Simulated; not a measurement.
Results of a calculation; reference values are marked as such.
All-electron atom: the californium ion Cf72+ in [Ar] 3d8. Code: a radial shooting solver on a logarithmic mesh with Libxc functionals. Model: Dirac Kohn-Sham, relativistic LDA (MacDonald-Vosko exchange, VWN5 correlation), spin-unpolarised, spherical densities, finite nucleus; open shells fill j = l - 1/2 first; Fermi nuclear charge, rms radius 5.84 fm (estimated from 0.836 A^(1/3) + 0.57 fm).

Unscreened Slater integrals over Kohn-Sham orbitals (cm^-1). Large and small components are both included.

integral           value
F0(3d5/2,3d5/2)  1597500
F2(3d5/2,3d5/2)   825900
F4(3d5/2,3d5/2)   534280
F0(3d5/2,3d3/2)  1630600
F2(3d5/2,3d3/2)   835250
G2(3d5/2,3d3/2)   805380
G4(3d5/2,3d3/2)   520540
F0(3d5/2,3p3/2)  1481200
F2(3d5/2,3p3/2)   704460
G1(3d5/2,3p3/2)   731700
G3(3d5/2,3p3/2)   493800
F0(3d5/2,3p1/2)  1595300
G3(3d5/2,3p1/2)   574880
F0(3d3/2,3d3/2)  1666900
F2(3d3/2,3d3/2)   848300
F0(3d3/2,3p3/2)  1507400
F2(3d3/2,3p3/2)   699780
G1(3d3/2,3p3/2)   705600
G3(3d3/2,3p3/2)   475810
F0(3d3/2,3p1/2)  1629100
G1(3d3/2,3p1/2)   901370
F0(3p3/2,3p3/2)  1415800
F2(3p3/2,3p3/2)   698200
F0(3p3/2,3p1/2)  1507300
G2(3p3/2,3p1/2)   680510
F0(3p1/2,3p1/2)  1629400

The run behind this needed 0.07 s on one thread (processor not recorded).
